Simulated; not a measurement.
Values are calculated unless marked as measured or tabulated.
All-electron atom: Tm VIII in [Xe] 4f(5/2: 5, 7/2: 3) (not the ground configuration). Code: a radial shooting solver on a logarithmic mesh with Libxc functionals. Model: Dirac Kohn-Sham, BLYP, spin-unpolarised, spherical densities, finite nucleus; Fermi nuclear charge, rms radius 5.2256 fm.

Spin-orbit splittings of the eigenvalues, e(l+1/2) - e(l-1/2), with zeta = 2 splitting/(2l+1) and mean radii in bohr:

shell  occ.  splitting (eV)  zeta (eV)  <r> j=l-1/2  <r> j=l+1/2
2p        6           980.1      653.4      0.07008      0.07748
3p        6           206.8      137.9       0.2103       0.2242
3d       10           45.15      18.06       0.1974       0.2017
4p        6           47.99      31.99       0.5009       0.5312
4d       10           8.944      3.578       0.5516       0.5618
4f        8           1.588     0.4538       0.6322       0.6385
5p        6           8.833      5.889        1.190        1.258

Run time: the calculation behind this took 0.19 s of wall time on one thread (processor not recorded).
